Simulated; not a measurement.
Results of a calculation; reference values are marked as such.
Numerical settings for the hassium ion Hs+, [Rn] 5f14 6d5 7s2. Level of theory: Dirac Kohn-Sham, PBE, spin-unpolarised, spherical densities, finite nucleus; open shells fill j = l - 1/2 first; Fermi nuclear charge, rms radius 5.97 fm (estimated from 0.836 A^(1/3) + 0.57 fm) (a radial shooting solver on a logarithmic mesh with Libxc functionals). The defaults (mesh step 0.008 in ln r, mesh end at 40 bohr or more with all orbitals vanishing there, Anderson mixing 0.5 over 9 steps, residual threshold near 1e-9 with the energy settled to 1e-9 hartree or 1e-11 of itself, here a cap of 71 iterations) give E = -42861.037 hartree and 6d5/2 at -12.883 eV in 15 iterations. Run on one thread of a shared host, so times are rough (Arm Neoverse V1): 0.23 s of CPU time, 0.23 s wall, 15 iterations on 2398 mesh points. Changes against that run (0 stands for a change within the tolerance of the run):

[
 {"setting": "mesh step in ln r 0.08", "iterations": "2", "converged": "no", "E (mhartree)": "diverged", "e(6d5/2) (meV)": "-", "CPU (s)": "0.02"},
 {"setting": "mesh step in ln r 0.03", "iterations": "15", "converged": "yes", "E (mhartree)": "+0.0363", "e(6d5/2) (meV)": "0", "CPU (s)": "0.08"},
 {"setting": "mesh step in ln r 0.12", "iterations": "4", "converged": "no", "E (mhartree)": "diverged", "e(6d5/2) (meV)": "-", "CPU (s)": "0.01"},
 {"setting": "mesh end (bohr) 2", "iterations": "14", "converged": "level above zero", "E (mhartree)": "+1.95e+04", "e(6d5/2) (meV)": "+7.79e+04", "CPU (s)": "0.16"},
 {"setting": "mesh end (bohr) 400", "iterations": "15", "converged": "yes", "E (mhartree)": "0", "e(6d5/2) (meV)": "0", "CPU (s)": "0.23"},
 {"setting": "residual threshold 0.1", "iterations": "9", "converged": "yes", "E (mhartree)": "0", "e(6d5/2) (meV)": "+0.346", "CPU (s)": "0.17"},
 {"setting": "residual threshold 0.01", "iterations": "9", "converged": "yes", "E (mhartree)": "0", "e(6d5/2) (meV)": "+0.346", "CPU (s)": "0.17"},
 {"setting": "mixing 1.5", "iterations": "15", "converged": "yes", "E (mhartree)": "0", "e(6d5/2) (meV)": "0", "CPU (s)": "0.23"},
 {"setting": "linear mixing, mixing 0.2", "iterations": "71", "converged": "no", "E (mhartree)": "0", "e(6d5/2) (meV)": "0", "CPU (s)": "0.74"},
 {"setting": "linear mixing, mixing 0.05", "iterations": "71", "converged": "no", "E (mhartree)": "+1.46", "e(6d5/2) (meV)": "-125", "CPU (s)": "0.9"},
 {"setting": "mixing history 2", "iterations": "20", "converged": "yes", "E (mhartree)": "0", "e(6d5/2) (meV)": "0", "CPU (s)": "0.27"},
 {"setting": "iteration cap 3", "iterations": "3", "converged": "no", "E (mhartree)": "+76.6", "e(6d5/2) (meV)": "-179", "CPU (s)": "0.07"}
]

Settled on a wrong energy, with an occupied level pushed above zero by the early mesh end: mesh end (bohr) 2 (+19.5 hartree). Apart from these: no run marked as converged misses the energy by more than 1 mhartree. A mesh that ends early acts as a hard wall.
